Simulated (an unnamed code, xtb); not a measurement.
One start, two levels: Sn(OH)3 (intended: SMILES [OH][Sn]([OH])[OH]), every atom displaced at random, sigma 0.20 A.

```xyz
7

Sn    -0.5069     0.6416     0.2105
O     -0.5821     0.7149    -1.8423
H      0.6860     0.8977    -2.3561
O      1.5005     0.5174     0.7344
H      2.0413     0.3420     1.8152
O     -1.2237    -1.0161     0.9877
H     -1.9152    -2.0974     0.4506
```
Charge 0, spin multiplicity 2.

With GFN2-xTB as run in xtb 6.7.1 the first stationary point (minimum) lies 103.5 kcal/mol below the start; the intended bonds are there; point group C3.

Problem. What does B3LYP (VWN5)/def2-TZVP with def2 ECPs, unrestricted as run in the unnamed code give from the same start?

Solution. The same connectivity: the first stationary point (minimum) lies 121.2 kcal/mol below the start; the intended bonds are there; point group C3.
Distances (Å): Sn1–O2 1.994, Sn1–O4 1.994, Sn1–O6 1.994, O2–H3 0.966, O4–H5 0.966, O6–H7 0.966; angles (°): O2–Sn1–O4 105.6, O2–Sn1–O6 105.6, O4–Sn1–O6 105.6, Sn1–O2–H3 112.9, Sn1–O4–H5 112.9, Sn1–O6–H7 112.9. Spin–orbit coupling is left out, which matters for heavy atoms.
GFN2-xTB: This xTB method has no spin polarisation; the multiplicity only sets the occupations.
B3LYP (VWN5): <S²> = 0.76. Bonds are judged by distance (1.2 times the sum of covalent radii, 1.32 for bridging hydrogen, 1.5 where pieces are held stiffly; atoms across a flat four-ring of two O, N, S or halogen bridges, and doubly bridged s-block atoms, are not joined).
